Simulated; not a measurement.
Geometry optimisation, DFT PBEsol, scalar-relativistic, plane waves, PAW.

Input:

```yaml
crystal:
  lattice:
    - [7.36, 0.0, 0.0]
    - [-3.68, 6.373947, 0.0]
    - [0.0, 0.0, 15.9]
  atoms:
    - { symbol: Zr, position: [0.0, 0.0, 0.15408805] }
    - { symbol: S, position: [0.33333333, 0.16666667, 0.24528302] }
    - { symbol: S, position: [0.16666667, 0.33333333, 0.06289308] }
    - { symbol: Zr, position: [0.0, 0.5, 0.15408805] }
    - { symbol: S, position: [0.33333333, 0.66666666, 0.24528302] }
    - { symbol: S, position: [0.16666666, 0.83333333, 0.06289308] }
    - { symbol: Zr, position: [0.5, 0.0, 0.15408805] }
    - { symbol: S, position: [0.83333333, 0.16666667, 0.24528302] }
    - { symbol: S, position: [0.66666667, 0.33333333, 0.06289308] }
    - { symbol: Zr, position: [0.5, 0.5, 0.15408805] }
    - { symbol: S, position: [0.83333333, 0.66666666, 0.24528302] }
    - { symbol: S, position: [0.66666666, 0.83333333, 0.06289308] }
    - { symbol: C, position: [0.83333333, 0.16666667, 0.36163522] }
    - { symbol: O, position: [1.0, 0.5, 0.30880503] }
basis:
  ecutwfc: 420.0
kpoints:
  mp_grid: { grid: [2, 2, 1] }
hamiltonian:
  xc: pbesol
scf:
  occupations: { method: gaussian, width: 0.05 }
  lower_state_search: "off"
relax:
  f_tol: 0.03
  max_steps: 60
  adjacent_minimum: "off"
```

Command:

```bash
$ dft run input.yaml --threads 2 --pin off --max-ram 5120MiB --backend cpu --events-out ev --progress --plain --runs-dir out
```

Where does it end, and by what steps?

It converged. The force dipped under the threshold on the way, but the program's further checks kept it going. Limits of this set-up: slab without dipole correction, no dispersion correction for a molecule that may bind weakly. After 26 steps the energy has fallen by 7.824 eV; O14 moved furthest, 2.19 Å. Parted: Zr4–O14, S8–C13. Joined: C13–O14.

```
step  energy less start (eV)  largest force component (eV/Å)  accepted
   0                  0.0000                           2.907       yes
   1                 -1.2180                           3.628       yes
   2                 -2.7401                           4.988       yes
   3                 -4.9191                           5.852       yes
   4                 -5.8539                           5.077       yes
   5                 -5.7383                          12.430        no
   6                 -6.3697                           2.694       yes
   7                 -6.5738                           1.726       yes
   8                 -6.7741                           0.553       yes
   9                 -6.9846                           0.541       yes
  10                 -7.1983                           0.837       yes
  11                 -7.4152                           0.551       yes
  12                 -7.5867                           0.705       yes
  13                 -7.7032                           0.253       yes
  14                 -7.7700                           0.144       yes
  15                 -7.8064                           0.172       yes
  16                 -7.7786                           2.264        no
  17                 -7.8160                           0.086       yes
  18                 -7.8192                           0.060       yes
  19                 -7.8207                           0.144       yes
  20                 -7.8223                           0.094       yes
  21                 -7.8231                           0.025       yes
  22                 -7.8231                           0.025       yes
  23                 -7.8234                           0.051       yes
  24                 -7.8235                           0.007       yes
  25                 -7.8235                           0.008       yes
  26                 -7.8236                           0.027       yes
```

```xyz
14
Lattice="7.3600 0.0000 0.0000 -3.6800 6.3739 0.0000 0.0000 0.0000 15.9000" Properties=species:S:1:pos:R:3
Zr 0.000 -0.077 2.165
S 1.840 0.987 3.585
S 0.001 2.046 0.737
Zr -1.840 3.110 2.155
S -0.001 4.171 3.583
S -1.840 5.238 0.738
Zr 3.680 -0.077 2.165
S 5.520 0.988 3.584
S 3.679 2.046 0.737
Zr 1.840 3.111 2.158
S 3.681 4.171 3.583
S 1.840 5.237 0.739
C 5.520 2.018 7.037
O 5.520 3.150 7.096
```

Whether the end is a true minimum wasn't checked by a vibrational analysis.

Run time: 110 s on 2 threads of Arm Neoverse V1 (shared host), peak memory 1 GiB.
